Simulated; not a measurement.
Values are calculated unless marked as measured or tabulated.
Fm43+, configuration [Kr] 4d10 4f11 (the NIST ground configuration).

Level of theory: non-relativistic Kohn-Sham, LDA (Slater exchange, Perdew-Wang correlation), spin-unpolarised, spherical densities, point nucleus; relativity is left out, which matters for an element this heavy (a radial shooting solver on a logarithmic mesh with Libxc functionals).

Energy parts (hartree):
part                       energy
total                 -30241.8431
kinetic                30236.2911
electron-nucleus      -68113.2331
Hartree                 8055.2342
exchange-correlation    -420.1354

Orbitals (lengths in bohr, moments of r in powers of bohr; <r^-3> diverges for s and p1/2; r(max) is where P^2 peaks):
| orbital | occ. | eigenvalue (hartree) | r(max) | <r^-3> |
|---|---|---|---|---|
| 1s | 2 | -4448.464 | 0.01004 | - |
| 2s | 2 | -834.3803 | 0.05420 | - |
| 2p | 6 | -811.6754 | 0.04188 | 36530 |
| 3s | 2 | -259.2354 | 0.1454 | - |
| 3p | 6 | -247.9693 | 0.1360 | 8493 |
| 3d | 10 | -226.9244 | 0.1055 | 1560 |
| 4s | 2 | -107.5407 | 0.3092 | - |
| 4p | 6 | -102.1673 | 0.3044 | 2458 |
| 4d | 10 | -92.17777 | 0.2892 | 426.7 |
| 4f | 11 | -78.51546 | 0.2374 | 118.8 |

The highest occupied level is 4f at -2136.5 eV. For comparison, the ionisation energy in NIST's Atomic Spectra Database is 2030 eV (theoretical). In exact Kohn-Sham theory the highest level is minus the ionisation energy, but local and semilocal functionals leave it too shallow, through self-interaction and a potential that decays too fast; potentials with the right tail come closer.

Beside tabulated values, note that spin-unpolarised runs miss the spin-polarisation part of the exchange energy of open shells.

Time and hardware: the calculation behind this took 0.09 s of wall time on one thread (processor not recorded).
